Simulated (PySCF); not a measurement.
**How exact exchange moves a shielding**

Molecule: `[SiH3]O[SiH2]Br`, BrH₅OSi₂.

Structure with atom numbers: `[SiH3:1][O:2][SiH2:3][Br:4]`. Hydrogens are named by the atom that carries them.

GIAO shieldings (ppm, equivalent atoms averaged) in PySCF 2.14.0 with density-fitted response routines on the PBE0-D3(BJ)/def2-SVP geometry, basis pcSseg-2, gas phase, non-relativistic:

| functional | exact exchange (%) | σ(Si3) | σ(Si1) | σ(O2) | σ(Br4) |
| --- | --- | --- | --- | --- | --- |
| BLYP | 0 | 334.4 | 362.7 | 266.1 | 2468.4 |
| BP86 | 0 | 340.8 | 367.2 | 271.2 | 2488.6 |
| PBE | 0 | 341.7 | 368.3 | 271.1 | 2488.5 |
| B3LYP | 20 | 348.5 | 374.6 | 275.9 | 2524.1 |
| PBE0 | 25 | 359.9 | 383.8 | 282.6 | 2556.9 |
| mPW1PW91 | 25 | 359.2 | 383.0 | 282.4 | 2555.7 |
| HF | 100 | 413.3 | 431.1 | 302.9 | 2693.6 |

Q: Fit each shielding as a line in the percentage of exact exchange.

A: σ(Si3) = 338.7 + 0.75 x (rms 3.1 ppm); σ(Si1) = 365.7 + 0.65 x (rms 2.4 ppm); σ(O2) = 270.7 + 0.34 x (rms 2.6 ppm); σ(Br4) = 2487.9 + 2.12 x (rms 11.6 ppm). The functionals also differ in their semilocal parts, which the line can't hold; Hartree–Fock has no correlation at all.

Q: What does the line predict for BHandHLYP (50 %), and what does the run give?

A: σ(Si3): 376.2 predicted, 370.9 computed; σ(Si1): 398.2 predicted, 393.9 computed; σ(O2): 287.7 predicted, 287.2 computed; σ(Br4): 2593.9 predicted, 2593.3 computed ppm.

Time and hardware: 8 timed runs behind this (inputs of 9 atoms) took 25 to 54 s of wall time each (median 36 s), on one thread of various AMD EPYC and Arm Neoverse processors. For example: B3LYP/pcSseg-2 NMR shielding, 25 s; BP86/pcSseg-2 NMR shielding, 29 s; BHandHLYP/pcSseg-2 NMR shielding, 52 s; mPW1PW91/pcSseg-2 NMR shielding, 54 s. Each time covers all that its run computed. The hosts were shared with other jobs.
